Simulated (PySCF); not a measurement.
[Sm(MeCN)]3+ relaxed at several levels

Computed with PySCF 2.14.0, def2-SVP on the ligands, density fitting, scalar-relativistic core potentials, no spin-orbit coupling, vacuum. Each row is relaxed at its own level from the same template. Distances are means of the shortest metal–ligand contacts, charges and spins Mulliken's; removal energies are rigid, with the ligand's formal charge and no counterpoise, so too large; for an anion taken off a cation in vacuum most of it is the attraction of opposite charges, and multiply charged cations can part far more cheaply with an electron moved from ligand to metal. lcecp potentials hold a fixed number of 4f electrons in the core, out of states, spins and gaps. Ligands: MeCN acetonitrile.

```tsv
level	basis on the metal	point group	M–MeCN (Å)	charge on M (e)	removal of one MeCN (eV)	unstable modes (below −25 cm⁻¹)
r2SCAN	lcecp-1-SVP with ECP51	C3v	2.189	2.36	7.30	not given
```

Q: What does the calculation give for PBE0, lcecp-1-SVP with ECP51?

A: point group: C3v, M–MeCN (Å): 2.180, charge on M (e): 2.36, removal of one MeCN (eV): 7.27, unstable modes (below −25 cm⁻¹): 0.
```xyz
7

Sm    0.0000    0.0000   -0.4958
N     0.0000    0.0000    1.6844
C    -0.0001    0.0000    2.8724
C    -0.0001    0.0000    4.2728
H    -1.0493    0.0000    4.6539
H     0.5245   -0.9086    4.6539
H     0.5245    0.9086    4.6539
```

One start shape was tried for each, so a minimum needn't be the lowest isomer.

Time and hardware: 7 timed runs behind this (inputs of 7 atoms) took 0.1 to 41 s of wall time each (median 18 s), on 2 threads of Arm Neoverse V1. The hosts were shared with other jobs.
